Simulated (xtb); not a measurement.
neopentane (C₅H₁₂), singlet, geometry from GFN2-xTB, atoms displaced at random by about 0.06 Å a coordinate; GFN2-xTB in xtb.

A correct input:

Input for xtb:
```
$ xtb mol.xyz --gfn 2 --chrg 0 --uhf 0 --opt --json

# file mol.xyz
17

C     -0.34205951    -0.44351371     1.42172183
C      0.04714394    -0.04439932     0.03682434
C      0.16405396     1.65097329    -0.00624703
C     -1.18223867    -0.53003476    -0.82546411
C      1.43728992    -0.67038753    -0.52580672
H     -1.27203750    -0.07225144     1.71914344
H     -0.41679971    -1.48569827     1.41750023
H      0.44377116    -0.07218049     2.17533227
H      0.39142605     1.78180272    -0.92621468
H     -0.83308950     1.99155840     0.28551568
H      0.80705405     1.85509465     0.66493943
H     -2.11696264    -0.06861037    -0.61414153
H     -1.26977780    -1.48166237    -0.93623855
H     -0.80444751    -0.18851237    -1.94352227
H      1.14849114    -1.64816850    -0.48990734
H      2.10058635    -0.31259057     0.19501084
H      1.59022180    -0.39961850    -1.41129755
```

It converges to -16.83561 Eh.

Edit:
```diff
-$ xtb mol.xyz --gfn 2 --chrg 0 --uhf 0 --opt --json
+$ xtb mol.xyz --gfn 2 --chrg 0 --uhf 0 --opt --optimise --json
```

### Question
What does the program do after this edit?

### Answer
An option is misspelt. The program ignores the option; the run is otherwise unchanged.

Edit:
```diff
-$ xtb mol.xyz --gfn 2 --chrg 0 --uhf 0 --opt --json
+$ xtb mol.xyz --gfn 3 --chrg 0 --uhf 0 --opt --json
```

### Question
What does the program do after this edit?

### Answer
--gfn 3 names no method. The program accepts it and gives the same energy as the correct input, -16.83561 Eh, so here the slip does no harm.

Edit:
```diff
-$ xtb mol.xyz --gfn 2 --chrg 0 --uhf 0 --opt --json
+$ xtb mol.xyz --gfn 2 --chrg 0 --uhf 0 --opt --alpb aetone --json
```

### Question
What happens when this is run?

### Answer
The solvent name is misspelt. The program stops before any SCF cycle: `-1- solv_model_loadInternalParam: solvent: 'aetone' is not parametrized`.
